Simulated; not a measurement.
One change: `C[CH](C)[Ge][OH]` becomes `C[CH](C)[AlH][NH2]`.

PBE0-D4/def2-TZVP geometries, multiplicity 1. Each molecule was computed in one conformer, which needn't be the lowest.

Scalar relativity is left out up to krypton.

```
                                                                                  property  `C[CH](C)[Ge][OH]`
ideal-gas entropy at 298 K and 1 bar (rigid rotor, harmonic PBE0-D4/def2-TZVP) / J/(mol·K)                 361
                                                     LUMO energy (ωB97M-V/def2-TZVPP) / eV                0.13
                                                     HOMO energy (ωB97M-V/def2-TZVPP) / eV               -8.37
                                            size of the dipole moment (PBE/def2-TZVPP) / D                2.13
                                                       HOMO–LUMO gap (PBE/def2-TZVPP) / eV                2.60
                                        size of the dipole moment (ωB97M-V/def2-TZVPP) / D                2.16
```

What does the change do to each property? (Best estimate.)

The calculation gave: 
```tsv
property	`C[CH](C)[AlH][NH2]`	shift
ideal-gas entropy at 298 K and 1 bar (rigid rotor, harmonic PBE0-D4/def2-TZVP) / J/(mol·K)	368	7
LUMO energy (ωB97M-V/def2-TZVPP) / eV	1.30	1.17
HOMO energy (ωB97M-V/def2-TZVPP) / eV	-9.28	-0.91
size of the dipole moment (PBE/def2-TZVPP) / D	1.07	-1.06
HOMO–LUMO gap (PBE/def2-TZVPP) / eV	4.83	2.23
size of the dipole moment (ωB97M-V/def2-TZVPP) / D	1.00	-1.16
```

With PBE0 the HOMO falls by 0.81 eV and the LUMO rises by 1.55 eV, so the gap widens by about 2.36 eV. PBE moves the HOMO by -0.64 eV and ωB97M-V by -0.91 eV. The zero-point energy changes by 49.7 kJ/mol with +6 modes. Dipoles are sizes alone; their direction can turn. Modes under 60 cm⁻¹, often nearly free rotors, make the harmonic entropy too high.

Positive LUMOs are unbound, so they and the gaps depend on the basis.

Wall-clock times of runs on species here (13 to 15 atoms): PBE0-D4/def2-TZVPP single point (2 runs), 4.8 to 7 s each on 2 to 4 threads, plus one NVIDIA H100 GPU for one of the runs; PBE0-D4/def2-TZVP vibrational analysis (2 runs), 3.3 to 4.4 min each on 2 to 4 threads, plus one NVIDIA H100 GPU for one of the runs. They ran on AMD EPYC 7R13 or Arm Neoverse V1. The hosts and some GPUs were shared, and the program was a development build.
